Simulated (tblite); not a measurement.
Compound: C₃H₁₁OSi₃ (doublet state).
Bonds: Si1–O2, O2–Si3, Si3–C4, C4–Si5, Si5–C6, C6–C7, Si5–C7. Hydrogens: H8, H9, H10 on Si1; H11 on Si3; H12, H13 on C4; H14 on Si5; H15, H16 on C6; H17, H18 on C7.

Computed geometry: GFN2-xTB, gas phase. This method treats the open shell by occupation alone, without spin polarisation.

Task: Give the optimised bond lengths and angles.

Result: 
```
                   bond  length (bohr)
                 Si1–O2          3.051
                 O2–Si3          3.074
                 Si3–C4          3.597
                 C4–Si5          3.583
         Si5–C6, Si5–C7          3.554
                  C6–C7          2.910
Si1–H8, Si1–H9, Si1–H10          2.763
                Si3–H11          2.770
         C4–H12, C4–H13          2.061
                Si5–H14          2.760
         C6–H15, C7–H17          2.043
         C6–H16, C7–H18          2.042
```

Bonds in one row agree within 0.02 bohr and their mean is given. A selection of angles:
```
     angle  degrees
 O2–Si1–H8    108.4
 O2–Si1–H9    106.1
 H8–Si1–H9    112.0
Si1–O2–Si3    164.8
 O2–Si3–C4    110.7
O2–Si3–H11    104.5
C4–Si3–H11    113.7
Si3–C4–Si5    115.2
Si3–C4–H12    108.8
Si3–C4–H13    108.3
Si5–C4–H12    109.2
H12–C4–H13    106.4
 C4–Si5–C6    120.5
C4–Si5–H14    115.4
 C6–Si5–C7     48.3
C6–Si5–H14    118.1
 Si5–C6–C7     65.8
Si5–C6–H15    119.8
Si5–C6–H16    121.1
 C7–C6–H15    115.3
 C7–C6–H16    115.7
H15–C6–H16    111.5
Si5–C7–H17    120.6
Si5–C7–H18    120.4
```

Dihedral angles: Si1–O2–Si3–C4 -30°; O2–Si3–C4–Si5 -65° (synclinal); Si3–C4–Si5–C6 -6° (synperiplanar); C4–Si5–C6–C7 107° (anticlinal); C4–Si5–C7–C6 -105° (anticlinal). The mirror-image conformer, all signs reversed, is as good.

The C–Si distances run from 1.880 Å (Si5–C7, drawn single) to 1.904 Å (Si3–C4, drawn single), a spread of 0.024 Å. Si5 (silicon bonded to 3 C and H) has angles from 48.3° to 121.4°. The 3-membered ring Si5–C6–C7 has internal angles of 48.3° to 65.9°. O2 (oxygen bonded to 2 Si) is bent (angle 164.8°). Of the pairs four or more bonds apart, Si1···H17 is among the closest relative to their van der Waals radii: 2.97 Å, 90 % of the sum of Bondi's values. Si3 (silicon bonded to C, O and H) is pyramidal (angles 113.7°, 110.7° and 104.5°, sum 328.9°, 0.54 Å off the plane of its three neighbours). Si1 (silicon bonded to O and 3 H) is tetrahedral (angles from 106.0° to 112.5°).

Point group: C1 (no symmetry element, even within 0.4 Å). Its lowest GFN2-xTB frequency is 5i cm⁻¹, too small to tell a flat minimum from a shallow saddle. 3 starts were optimised and ended at 0.00, 0.64 and 2.11 kcal/mol (GFN2-xTB); the lowest of these is shown.

Hardware: Intel Xeon at 2.50 GHz, one thread, shared host with 64 logical CPUs at a one-minute load of 62. Cost: 4.2 s wall. These figures are those of the optimisation.
